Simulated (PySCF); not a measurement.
All values below come from B3LYP-D3(BJ)/def2-TZVP // BP86-D3(BJ)/def2-SVP in PySCF. All species are isolated molecules in the gas phase. B3LYP has the VWN-RPA correlation part, as in Gaussian. 

Reference species: [Ir(NH3)6]3+ (charge +3, multiplicity 1).

The charge on the central atom (Mulliken) is 0.73 e and the coordination number is 6. The mean distance from the central atom to its bonded neighbours is 2.147 Å.

Changed species: [Sc(NH3)6]3+ (M = Sc, multiplicity 1; the reference has M = Ir, multiplicity 1).

**Question.** Predict the effect on the charge on the central atom (Mulliken), coordination number and mean distance from the central atom to its bonded neighbours.

**Answer.** the charge on the central atom (Mulliken) goes up by 0.35 e, to 1.08 e; the coordination number is nearly the same; the mean distance from the central atom to its bonded neighbours increases by 0.164 Å, to 2.311 Å.
